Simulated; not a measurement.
At2+, configuration [Hg] 6p3.

Calculated with a radial shooting solver on a logarithmic mesh with Libxc functionals: Dirac Kohn-Sham, exchange-only LDA, spin-unpolarised, spherical densities, point nucleus; open shells fill j = l - 1/2 first.

Energy parts (eV):
part                   energy
total              -623297.27
kinetic             736233.82
electron-nucleus  -1585508.35
Hartree             236699.47
exchange            -10722.21

Orbitals (lengths in bohr, moments of r in powers of bohr; r(90%) holds 90 % of the orbital's charge):
orbital  occ.  eigenvalue (eV)      <r^2>  r(90%)
1s1/2       2        -95700.05  0.0003252  0.0281
2s1/2       2        -17347.10   0.004855   0.100
2p1/2       2        -16684.53   0.003397  0.0872
2p3/2       4        -14086.56   0.004573  0.0995
3s1/2       2        -4243.604    0.03144   0.244
3p1/2       2        -3943.450    0.02846   0.235
3p3/2       4        -3357.902    0.03473   0.259
3d3/2       4        -2868.707    0.02634   0.233
3d5/2       6        -2745.528    0.02803   0.240
4s1/2       2        -1010.999     0.1492   0.521
4p1/2       2        -879.4545     0.1504   0.528
4p3/2       4        -732.9765     0.1806   0.577
4d3/2       4        -519.6516     0.1850   0.595
4d5/2       6        -492.3460     0.1951   0.611
4f5/2       6        -214.0399     0.2046   0.653
4f7/2       8        -207.5449     0.2104   0.662
5s1/2       2        -202.5408     0.6967    1.12
5p1/2       2        -155.4182     0.7832    1.20
5p3/2       4        -125.3408     0.9545    1.32
5d3/2       4         -58.4578      1.392    1.64
5d5/2       6         -54.5134      1.488    1.69
6s1/2       2         -35.4649      4.037    2.72
6p1/2       2         -24.3370      5.469    3.20
6p3/2       1         -20.6400      6.819    3.57

The highest occupied level is 6p3/2 at -20.640 eV. For comparison, the ionisation energy in NIST's Atomic Spectra Database is 26.58 eV (semi-empirical). In exact Kohn-Sham theory the highest level is minus the ionisation energy, but local and semilocal functionals leave it too shallow, through self-interaction and a potential that decays too fast; potentials with the right tail come closer. Summed over all electrons, <r^2> = 53.81 bohr^2, which gives a Langevin (diamagnetic) susceptibility term of -42.6 x 10^-6 cm^3/mol.

Beside tabulated values, note that spin-unpolarised runs miss the spin-polarisation part of the exchange energy of open shells.

Run time: the run behind this took 0.21 s of wall time on one thread (processor not recorded).
